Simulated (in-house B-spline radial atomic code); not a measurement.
Configurations of No VI (No5+), with energies counted from [Rn] (5f5/2)6 (5f7/2)5. All numbers are computed (Dirac-Hartree-Fock, average of each configuration as written; Fermi nucleus of rms radius 5.89892 fm) with an all-electron radial atomic-structure program (B-spline basis), not measured. Energies include first-order Breit, QED and recoil terms.

Occupations are held fixed; configurations that lie above the ionisation limit could autoionise.

```
                                                   configuration  E - E(ref) (eV)  highest orbital  its <r> (bohr)
                                          [Rn] (5f5/2)4 (5f7/2)7           5.4552            5f7/2          0.9498
                                 [Rn] (5f5/2)3 (5f7/2)7 (7d3/2)1           56.723            7d3/2           3.854
 [Xe] 4f14 5d10 (5f5/2)3 (5f7/2)8 6s2 (6p1/2)2 (6p3/2)3 (7f7/2)1           75.474            7f7/2            5.62
 [Xe] 4f14 5d10 (5f5/2)6 (5f7/2)5 6s2 (6p1/2)1 (6p3/2)4 (7d5/2)1               80            7d5/2           3.958
[Xe] 4f14 5d10 (5f5/2)4 (5f7/2)7 6s2 (6p1/2)1 (6p3/2)4 (10p3/2)1            102.1           10p3/2           10.87
```

Question: Order these further configurations by energy, lowest first.
A. [Rn] (5f5/2)5 (5f7/2)6
B. [Rn] (5f5/2)6 (5f7/2)4 (8d5/2)1
C. [Rn] (5f5/2)3 (5f7/2)8
D. [Xe] 4f14 (5d3/2)4 (5d5/2)5 (5f5/2)6 (5f7/2)5 6s2 6p6 (10d3/2)1
E. [Xe] 4f14 5d10 (5f5/2)6 (5f7/2)5 6s2 (6p1/2)1 (6p3/2)4 10s1

Answer: A (3.0953 eV), C (7.0783 eV), B (59.235 eV), E (95.644 eV), D (216.25 eV).

Question: How far above the reference does [Rn] (5f5/2)5 (5f7/2)5 (10p3/2)1 lie?

Answer: 69.837 eV; its least bound orbital is 10p3/2 with <r> = 10.85 bohr.

Time and hardware: 12 timed runs behind this needed 1.1 to 1.3 s of wall time each (median 1.2 s), on one thread (processor not recorded).
